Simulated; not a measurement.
`[F][Ge]([F])([SH])[Cl]` + `COB(O)Cl` → `[F][Ge]([F])([Cl])[Cl]` + `COB(O)S`  (redistribution)

Calculated with an electronic-structure code (gas phase, PBE0-D4/def2-TZVP geometries, no zero-point term in ΔE). CCSD(T)/CBS adds triple-zeta CCSD(T) − MP2 to the extrapolated MP2 energy (def2 sets, frozen cores). This one scheme is used for every species. DFT in def2-TZVPP. For Ge outer-core shells are correlated without core-valence functions, which leaves a few kJ/mol of doubt a bond. Scalar relativity is left out up to krypton. One conformer a species, not always the lowest.

**Question.** Is it downhill or uphill in electronic energy at CCSD(T)/CBS, and by how much? (Best estimate.)

**Answer.** Computed: Uphill: ΔE = +8.9 kJ/mol.

**Question.** What do these levels give: PBE-D4, PBE0-D4, ωB97M-V, r2SCAN, SCS-MP2/def2-TZVPP, SCS-MP2/def2-QZVPP? (An estimate is asked.)

**Answer.** Computed: PBE-D4 9.9, PBE0-D4 8.7, ωB97M-V 9.1, r2SCAN 8.0, SCS-MP2/def2-TZVPP 7.0, SCS-MP2/def2-QZVPP 7.8 kJ/mol.

Largest T1 diagnostic among the species: 0.012.

Wall-clock times of runs on species here: PBE0-D4/def2-TZVP vibrational analysis (2 runs), 36 to 49 s each. They ran on 4 threads of Arm Neoverse V2 (where recorded). Some shared hosts; development build.
